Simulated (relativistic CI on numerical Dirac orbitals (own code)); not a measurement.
Sensitivity of the levels of Pa17+ to α and to the nuclear radius

Computed by Dirac-Coulomb-Breit CI, orbitals from a KLI potential per configuration, derivatives by finite differences, unscaled Slater integrals, QED left out (own radial code, finite nucleus).

CI space (outside the closed core [Kr] 4d10 4f14): 5s2.5p6.5d6, 5s2.5p6.5d5.5f, 5s2.5p6.5d5.6s, 5s2.5p4.5d8, 5s.5p6.5d7, 5s2.5p6.5d4.6s2, 5p6.5d8, 5s.5p6.5d5.6s2. Levels of other configurations are missing.

With x = (α/α₀)² − 1 an excitation energy changes as ω = ω₀ + qx; K = 2q/ω₀ is the relative enhancement. Terms are leading LS components, so labels can repeat. The field-shift factor is F = δν/δ⟨r²⟩ for the transition from the lowest level.

Lowest level 5s2.5p6.5d6 5D_4.

```tsv
Level	ω₀ (cm⁻¹)	q (cm⁻¹)	K	F (GHz/fm²)
5s2.5p6.5d6 3P_2	11255.9	246.9	0.0439	-0.785
5s2.5p6.5d6 3P_0	35387.8	11110	0.628	2.39
5s2.5p6.5d6 5D_3	56071.5	68880	2.46	7.64
5s2.5p6.5d6 5D_1	62914.1	69090	2.2	7.77
5s2.5p6.5d6 5D_4	63347.1	61300	1.94	7.38
5s2.5p6.5d6 3G_5	78850.3	63620	1.61	7.75
5s2.5p6.5d6 3H_6	80816.2	64060	1.59	7.63
5s2.5p6.5d6 3F_2	86235.4	65430	1.52	6.41
5s2.5p6.5d6 3G_3	89035.2	66560	1.5	8.6
5s2.5p6.5d6 3P_0	106165.8	59720	1.13	7.68
5s2.5p6.5d6 3D_2	107698.5	79140	1.47	10.4
5s2.5p6.5d6 3P_1	109225.0	70310	1.29	9.48
5s2.5p6.5d6 3G_4	111357.0	71510	1.28	9.26
5s2.5p6.5d6 3F_3	116865.9	65020	1.11	8.79
5s2.5p6.5d6 5D_2	125708.4	128100	2.04	13.4
5s2.5p6.5d6 5D_0	130623.0	129100	1.98	16.5
5s2.5p6.5d6 3H_4	139297.3	131700	1.89	14.6
5s2.5p6.5d6 3D_3	144752.5	128300	1.77	15
5s2.5p6.5d6 3H_5	147788.2	133300	1.8	15.5
5s2.5p6.5d6 3G_3	155719.2	134700	1.73	16.4
5s2.5p6.5d6 1I_6	156849.2	132000	1.68	15.7
5s2.5p6.5d6 3P_1	161582.7	126800	1.57	15.1
5s2.5p6.5d6 3P_2	167121.8	131400	1.57	13.9
```

At this charge energies of transitions that change n are usually good to better than 1 %, and those within a shell (Δn = 0) to a few per cent. Terms inside the open d or f shell come out 10 to 20 % too wide with unscaled integrals.
